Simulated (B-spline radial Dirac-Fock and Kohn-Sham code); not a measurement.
# The free francium atom: differential elastic cross section for electrons at 5 keV

Calculated with a radial atomic solver, using relativistic (Dirac) partial waves in the static field of the Dirac-Fock atom with Furness-McCarthy exchange, without polarisation or absorption potentials.

Input file task.json (cfg lists n, l and occupation; rrms is the nuclear radius in fm):

```json
{"items": [{
  "Z": 87,
  "q": 0,
  "cfg": [[1, 0, 2], [2, 0, 2], [2, 1, 6], [3, 0, 2], [3, 1, 6], [3, 2, 10], [4, 0, 2], [4, 1, 6], [4, 2, 10], [4, 3, 14], [5, 0, 2], [5, 1, 6], [5, 2, 10], [6, 0, 2], [6, 1, 6], [7, 0, 1]],
  "A": 223,
  "rrms": 5.6951,
  "do": "elastic",
  "energies": [[5000, 0]],
  "theta": [0, 1, 2, 3, 5, 7, 10, 15, 20, 25, 30, 40, 50, 60, 70, 80, 90, 100, 110, 120, 130, 140, 150, 160, 170, 180]
}]}
```

Run with: `python xray2_run.py task.json out`

```
θ (°)  dσ/dΩ (a₀²/sr)  Sherman function
    0             689             0.000
    1             488             0.000
    2             250             0.000
    3             134             0.000
    5            46.0             0.000
    7            18.4             0.000
   10            6.46            -0.001
   15            1.96            -0.004
   20           0.885            -0.004
   25           0.471             0.004
   30           0.281             0.019
   40           0.128             0.038
   50          0.0701            -0.013
   60          0.0465            -0.103
   70          0.0370            -0.106
   80          0.0318             0.001
   90          0.0260             0.148
  100          0.0186             0.276
  110          0.0118             0.285
  120         0.00957            -0.044
  130          0.0155            -0.293
  140          0.0305            -0.245
  150          0.0523            -0.160
  160          0.0752            -0.094
  170          0.0927            -0.044
  180          0.0992             0.000
```

The total elastic cross section is 6.15 a₀², the first transport cross section 0.469 a₀² and the second, weighted with (3/2) sin²θ, 0.580 a₀². The mean deflection is ⟨1 − cos θ⟩ = 0.0762, and 2.7 % of the collisions scatter beyond 90°.

On this grid of angles the cross section has a minimum near 120°.
